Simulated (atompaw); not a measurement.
## Logarithmic derivatives: Cu, PAW (atompaw)

Cu (Z = 29), PAW, made with atompaw 4.2.0.5 (LDA (PW92), scalar-relativistic). Core [Ne] 3s2, reference 3p6 3d10 4s0.5 4p0.5. Waves: 4s (bound): rc 2.65 bohr; 4s channel at 0.3 Ry: rc 2.65 bohr; 3p (bound): rc 0.80 bohr; 4p (bound): rc 2.65 bohr; 3d (bound): rc 1.40 bohr; 3d channel at 3.8 Ry: rc 1.40 bohr. Local part: troulliermartins scheme with l = 3 at 0 Ry, radius 2.15 bohr. Core correction: smooth core density matched at 2.35 bohr. Augmentation charge: sinc compensation charge, radius 2.45 bohr; PAW radius 2.65 bohr; waves and projectors: custom rrkj vanderbiltortho.

The phase is arctan(r·u′/u) with u = r·R(r), unwrapped; energies in Ry, scanned from -7 to 5 Ry. A pole is an energy at which the radial function vanishes at the test radius. The pseudo phase is shifted by a multiple of π to meet the all-electron one at the reference energy, and phase errors are pseudo minus all-electron; the curves can meet again beyond the range given. Levels narrower than the energy grid can be missing from the lists of poles. n/a: not evaluated, since a narrow level or a reset projector energy made the automatic matching unsafe.

Task: For each channel, where are the poles, and over which energies does the pseudopotential scatter like the atom?

Result:

```tsv
channel	radius (bohr)	reference energy (Ry)	poles, all-electron	poles, pseudo	unbroken range about the reference energy with phases within 0.05 rad	phase error 1 Ry above the reference energy (rad)
s	2.66	-0.42	0.97	0.97, 3.43	below 2.6	-0.000
p	2.66	-0.10	1.98	1.86	n/a	n/a
d	2.66	-0.47	-0.39, 3.83	-0.39, 3.83	the whole range	+0.001
```

Phases in the d channel:

| E (Ry) | all-electron | pseudo |
| --- | --- | --- |
| -7.00 | 1.431 | 1.431 |
| -6.76 | 1.429 | 1.429 |
| -6.52 | 1.427 | 1.427 |
| -6.28 | 1.424 | 1.424 |
| -6.04 | 1.421 | 1.421 |
| -5.80 | 1.418 | 1.418 |
| -5.56 | 1.415 | 1.415 |
| -5.32 | 1.412 | 1.412 |
| -5.08 | 1.408 | 1.408 |
| -4.84 | 1.404 | 1.404 |
| -4.60 | 1.400 | 1.400 |
| -4.36 | 1.396 | 1.396 |
| -4.12 | 1.391 | 1.391 |
| -3.88 | 1.386 | 1.386 |
| -3.64 | 1.380 | 1.381 |
| -3.40 | 1.374 | 1.374 |
| -3.16 | 1.367 | 1.367 |
| -2.92 | 1.360 | 1.360 |
| -2.68 | 1.351 | 1.351 |
| -2.44 | 1.341 | 1.341 |
| -2.20 | 1.330 | 1.330 |
| -1.96 | 1.317 | 1.317 |
| -1.72 | 1.300 | 1.300 |
| -1.48 | 1.279 | 1.279 |
| -1.24 | 1.250 | 1.250 |
| -1.00 | 1.203 | 1.204 |
| -0.76 | 1.093 | 1.093 |
| -0.52 | -0.290 | -0.289 |
| -0.28 | -1.728 | -1.728 |
| -0.04 | -1.857 | -1.857 |
| 0.20 | -1.937 | -1.936 |
| 0.44 | -2.019 | -2.018 |
| 0.68 | -2.128 | -2.126 |
| 0.92 | -2.292 | -2.289 |
| 1.16 | -2.570 | -2.565 |
| 1.40 | -3.039 | -3.031 |
| 1.64 | -3.611 | -3.604 |
| 1.88 | -4.024 | -4.021 |
| 2.12 | -4.263 | -4.261 |
| 2.36 | -4.404 | -4.403 |
| 2.60 | -4.496 | -4.496 |
| 2.84 | -4.561 | -4.561 |
| 3.08 | -4.610 | -4.610 |
| 3.32 | -4.649 | -4.649 |
| 3.56 | -4.681 | -4.681 |
| 3.80 | -4.710 | -4.710 |
| 4.04 | -4.735 | -4.735 |
| 4.28 | -4.760 | -4.760 |
| 4.52 | -4.784 | -4.784 |
| 4.76 | -4.809 | -4.808 |
| 5.00 | -4.835 | -4.835 |

Run time: the atompaw run behind this took 5.5 s on one thread (processor not recorded).
